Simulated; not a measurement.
Reaction: HOSe (SMILES O[Se], doublet) → HSeO (SMILES [O][SeH], doublet)
Each species at its own B3LYP-D3(BJ)/def2-TZVP minimum.

Wanted: isomerisation energy (electronic), in kcal/mol. Open shells are spin-unrestricted; no spin-orbit coupling. Correlated methods leave the cores frozen (noble-gas shells, and filled d and f shells in the p block). No relativity. CBS(X,Y): correlation extrapolated as X^-3, Hartree-Fock from the larger set (Q,5: extrapolated as (X+1)exp(-9√X)). A bracket is a step between two methods taken in the basis named. The UHF reference of HSeO ([O][SeH], doublet) is spin-contaminated (<S^2> up to 0.03 over the pure value in the sets run).

CCSD(T)/CBS(cc-pVQZ,cc-pV5Z) + [CCSDT(Q) - CCSD(T)]/cc-pVTZ + [CCSDTQ - CCSDT(Q)]/cc-pVDZ gives 13.3 kcal/mol.

Question: How far off this value is PBE/def2-TZVPD, in which direction, and which of these levels come nearer: B3LYP/def2-TZVPD, wB97M-V/def2-TZVPD, CCSD(T)/CBS(cc-pVQZ,cc-pV5Z)?

Answer: PBE gives 9.1 kcal/mol, 4.2 kcal/mol below it. Differences of the others: B3LYP/def2-TZVPD -1.4; wB97M-V/def2-TZVPD 1.9; CCSD(T)/CBS(cc-pVQZ,cc-pV5Z) 0.8 kcal/mol. Nearer than PBE: B3LYP/def2-TZVPD, wB97M-V/def2-TZVPD, CCSD(T)/CBS(cc-pVQZ,cc-pV5Z).
